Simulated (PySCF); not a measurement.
Correlation energy of La²⁺ (lanthanum, charge +2)

[Xe] 4f1, 2F determinant (an excited configuration). All numbers are calculated (PySCF 2.14, the spin-free X2C one-electron Hamiltonian (Gaussian nucleus), in cc-pVDZ-X2C). Frozen: [Kr] 4d10; 9 electrons correlated.

| level | correlation energy (mhartree) |
| --- | --- |
| CCSD | -213.75 |
| (T) | -6.30 |
| CCSD(T) | -220.05 |

Diagnostics: T1 = 0.0068, D1 = 0.0280, largest double amplitude 0.026.

Is a single reference adequate?

Yes, within this model without spin-orbit coupling: T1 lies below 0.03 and no double amplitude reaches 0.07.
